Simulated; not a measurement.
The gradient vanishes at this geometry of SiH2F.

```xyz
4

Si     0.0434     0.0751     0.0000
H      1.4928    -0.0366     0.0000
H     -0.7781     1.2745     0.0000
F     -0.7580    -1.3130     0.0000
```
Charge 0, spin multiplicity 2.

Question: A frequency calculation with frozen-core MP2/def2-TZVP, unrestricted as run follows. What does it show?

Answer: First-order saddle, 1192i cm⁻¹. Vibrational wavenumbers (cm⁻¹): 1192i, 660, 882, 947, 2400, 2453. The lowest imaginary mode moves mainly H2, H3. Stepping along it and relaxing lowers the energy by 15.6 kcal/mol: the bonds are kept, in a shape that is pyramidal, angles summing to 328° (that point against this one: sorted bond angles differing by up to 17°), and the point group is then Cs (minimum). At the final point <S²> of the reference = 0.75.
